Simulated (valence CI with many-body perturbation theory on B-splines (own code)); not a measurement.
# Fl³²⁺: electric-dipole lines

Level of theory: configuration interaction combined with many-body perturbation theory (CI+MBPT): four valence electrons over a frozen Dirac-Fock core [Xe] 4f14 5d10, a basis of 7 s, 7 p, 7 d, 7 f, 4 g, 2 h functions for each j, with the one-electron correlation potential Σ1, the two-electron term Σ2, the three-electron term Σ3, Breit, model QED; selected CI, second order for the rest, scaled by the run's own slope (own B-spline code, finite nucleus).

No measured spectrum was set against this ion. As an estimate, large intervals hold to a few tenths of a per cent, small ones and those within an open d or f shell to about a per cent. The start configuration was taken from a lighter ion of the sequence.

Lines 51 to 100 of 546 in falling wavelength, among levels below 50.572 eV, chosen from the strongest by gf and those to the six lowest levels. Wavelengths and rates use the calculated energies. Electric multipoles are in the length gauge, E1 and E2 with the static RPA response of the core. Weak lines are less certain than strong ones. Lines between different terms over intervals too small for the method are left out, as are lines whose strength nearly cancels. Where a level lies close to another of its J and parity, the split of strength between their lines is uncertain. The highest levels of a list are the least certain.

Levels are named by their leading jj configuration (3d3/2^4 stands for four electrons in 3d with j = 3/2), which in mixed levels can hold well under half, so a name can repeat and another be missing. Letters in brackets count levels of one name in rising energy.

| λ vac (nm) | Upper | Lower | A (s⁻¹) | S (a.u.) |
| --- | --- | --- | --- | --- |
| 140.1 | (5f5/2^2 5f7/2 6s) J=7 [b] | (5f5/2^2 5f7/2^2) J=8 [a] | 6.56e+03 | 1.33e-04 |
| 140.1 | (5f5/2 5f7/2^2 6s) J=3 [d] | (5f5/2 5f7/2^3) J=4 [b] | 1.22e+04 | 1.16e-04 |
| 137.5 | (5f5/2^2 5f7/2 6s) J=4 [c] | (5f5/2^3 5f7/2) J=3 [c] | 1.07e+04 | 1.24e-04 |
| 136.7 | (5f5/2^3 6s) J=2 [b] | (5f5/2^3 5f7/2) J=1 [a] | 5.52e+03 | 3.49e-05 |
| 136.7 | (5f5/2 5f7/2^2 6s) J=3 [e] | (5f5/2 5f7/2^3) J=4 [c] | 1.88e+04 | 1.65e-04 |
| 136.6 | (5f5/2^2 5f7/2 6s) J=3 [d] | (5f5/2^2 5f7/2^2) J=3 [a] | 2.38e+04 | 2.10e-04 |
| 136.4 | (5f5/2 5f7/2^2 6s) J=8 [a] | (5f5/2^2 5f7/2^2) J=8 [c] | 1.64e+04 | 3.49e-04 |
| 134.5 | (5f5/2 5f7/2^2 6s) J=6 [b] | (5f5/2^2 5f7/2^2) J=7 [c] | 7.66e+03 | 1.20e-04 |
| 134.3 | (5f7/2^3 6s) J=6 | (5f5/2 5f7/2^3) J=5 [d] | 1.13e+04 | 1.76e-04 |
| 133.6 | (5f5/2^2 5f7/2 6s) J=6 [b] | (5f5/2^3 5f7/2) J=6 [b] | 6.93e+03 | 1.06e-04 |
| 132.1 | (5f5/2 5f7/2^2 6s) J=2 [e] | (5f5/2 5f7/2^3) J=3 [d] | 2.85e+04 | 1.62e-04 |
| 131.7 | (5f7/2^4) J=6 | (5f5/2 5f7/2^2 6s) J=6 [b] | 1.17e+04 | 1.72e-04 |
| 130.6 | (5f5/2 5f7/2^2 6s) J=4 [e] | (5f5/2 5f7/2^3) J=4 [b] | 2.75e+04 | 2.72e-04 |
| 129.5 | (5f7/2^3 6s) J=4 | (5f5/2 5f7/2^3) J=5 [d] | 1.15e+04 | 1.11e-04 |
| 128.9 | (5f5/2 5f7/2^2 6s) J=2 [d] | (5f5/2 5f7/2^3) J=1 [a] | 2.26e+04 | 1.19e-04 |
| 128.2 | (5f5/2 5f7/2^2 6s) J=5 [e] | (5f5/2^2 5f7/2^2) J=4 [h] | 2.01e+04 | 2.30e-04 |
| 128.1 | (5f5/2^2 5f7/2 6s) J=3 [c] | (5f5/2^3 5f7/2) J=3 [c] | 1.38e+04 | 1.00e-04 |
| 128.0 | (5f5/2 5f7/2^2 6s) J=3 [d] | (5f5/2^2 5f7/2^2) J=4 [h] | 1.45e+04 | 1.05e-04 |
| 125.7 | (5f5/2 5f7/2^2 6s) J=6 [c] | (5f5/2^2 5f7/2^2) J=6 [e] | 9.20e+03 | 1.17e-04 |
| 124.4 | (5f5/2 5f7/2^2 6s) J=3 [f] | (5f5/2 5f7/2^3) J=2 [d] | 2.61e+04 | 1.73e-04 |
| 123.7 | (5f5/2 5f7/2^3) J=2 [a] | (5f5/2^3 6s) J=3 | 2.01e+04 | 9.41e-05 |
| 123.7 | (5f5/2^2 5f7/2 6s) J=2 [d] | (5f5/2^2 5f7/2^2) J=2 [a] | 3.41e+04 | 1.59e-04 |
| 122.1 | (5f5/2 5f7/2^2 6s) J=2 [c] | (5f5/2^2 5f7/2^2) J=1 [b] | 2.38e+04 | 1.07e-04 |
| 121.8 | (5f5/2 5f7/2^2 6s) J=6 [c] | (5f5/2^2 5f7/2^2) J=5 [e] | 2.74e+04 | 3.17e-04 |
| 119.7 | (5f5/2 5f7/2^2 6s) J=7 [b] | (5f5/2^2 5f7/2^2) J=7 [c] | 1.41e+04 | 1.79e-04 |
| 119.1 | (5f5/2 5f7/2^2 6s) J=4 [f] | (5f5/2 5f7/2^3) J=4 [b] | 4.19e+04 | 3.14e-04 |
| 118.1 | (5f7/2^3 6s) J=7 | (5f5/2 5f7/2^3) J=8 [b] | 9.64e+04 | 1.18e-03 |
| 117.9 | (5f5/2^3 6s) J=3 | (5f5/2^3 5f7/2) J=4 [a] | 3.20e+02 | 1.81e-06 |
| 116.6 | (5f5/2^2 5f7/2^2) J=4 [e] | (5f5/2^3 6s) J=5 | 1.53e+04 | 1.07e-04 |
| 116.6 | (5f5/2 5f7/2^2 6s) J=3 [a] | (5f5/2^2 5f7/2^2) J=4 [e] | 3.53e+04 | 1.93e-04 |
| 116.4 | (5f5/2 5f7/2^2 6s) J=7 [c] | (5f5/2^2 5f7/2^2) J=6 [e] | 9.74e+03 | 1.14e-04 |
| 116.3 | (5f5/2 5f7/2^2 6s) J=6 [b] | (5f5/2^2 5f7/2^2) J=5 [d] | 1.71e+04 | 1.73e-04 |
| 115.7 | (5f5/2 5f7/2^2 6s) J=5 [a] | (5f5/2^2 5f7/2^2) J=4 [d] | 1.33e+04 | 1.12e-04 |
| 115.7 | (5f7/2^3 6s) J=2 | (5f5/2 5f7/2^3) J=2 [d] | 2.34e+04 | 8.93e-05 |
| 115.2 | (5f5/2 5f7/2^2 6s) J=7 [b] | (5f5/2^2 5f7/2^2) J=8 [c] | 8.24e+04 | 9.33e-04 |
| 114.4 | (5f5/2^2 5f7/2 6s) J=6 [c] | (5f5/2^3 5f7/2) J=5 [c] | 2.62e+04 | 2.52e-04 |
| 113.4 | (5f7/2^3 6s) J=5 [b] | (5f5/2 5f7/2^3) J=5 [d] | 3.25e+04 | 2.57e-04 |
| 112.9 | (5f5/2 5f7/2^3) J=6 [d] | (5f5/2^2 5f7/2 6s) J=5 [d] | 1.69e+04 | 1.56e-04 |
| 112.7 | (5f5/2 5f7/2^2 6s) J=3 [d] | (5f5/2 5f7/2^3) J=3 [a] | 3.12e+04 | 1.54e-04 |
| 112.0 | (5f5/2 5f7/2^2 6s) J=6 [a] | (5f5/2^2 5f7/2^2) J=7 [b] | 1.10e+04 | 9.92e-05 |
| 111.9 | (5f5/2^2 6s^2) J=0 | (5f5/2^2 5f7/2 6s) J=1 [c] | 1.25e+05 | 8.66e-05 |
| 111.8 | (5f5/2^2 5f7/2 6s) J=3 [d] | (5f5/2^3 5f7/2) J=3 [c] | 3.15e+04 | 1.52e-04 |
| 111.2 | (5f7/2^3 6s) J=1 | (5f5/2 5f7/2^3) J=2 [d] | 1.06e+05 | 2.17e-04 |
| 111.0 | (5f5/2 5f7/2^2 6s) J=5 [e] | (5f5/2 5f7/2^3) J=5 [a] | 1.13e+04 | 8.43e-05 |
| 110.7 | (5f5/2^2 5f7/2^2) J=1 [b] | (5f5/2^3 6s) J=2 [a] | 8.19e+04 | 1.65e-04 |
| 110.3 | (5f5/2 5f7/2^2 6s) J=4 [f] | (5f5/2^2 5f7/2^2) J=4 [h] | 2.89e+04 | 1.72e-04 |
| 110.1 | (5f5/2^2 5f7/2 6s) J=4 [a] | (5f5/2^3 5f7/2) J=5 [b] | 2.56e+04 | 1.52e-04 |
| 109.0 | (5f5/2 5f7/2^2 6s) J=2 [c] | (5f5/2^2 5f7/2^2) J=3 [e] | 3.53e+04 | 1.13e-04 |
| 108.7 | (5f5/2 5f7/2^2 6s) J=5 [d] | (5f5/2^2 5f7/2^2) J=6 [e] | 1.01e+05 | 7.03e-04 |
| 108.0 | (5f5/2^2 5f7/2 6s) J=5 [c] | (5f5/2^2 5f7/2^2) J=6 [a] | 2.89e+04 | 1.98e-04 |

Cost: the calculation behind this took 2.9 min of wall time on one thread of Intel Xeon at 2.3 GHz. The host was shared with other jobs.
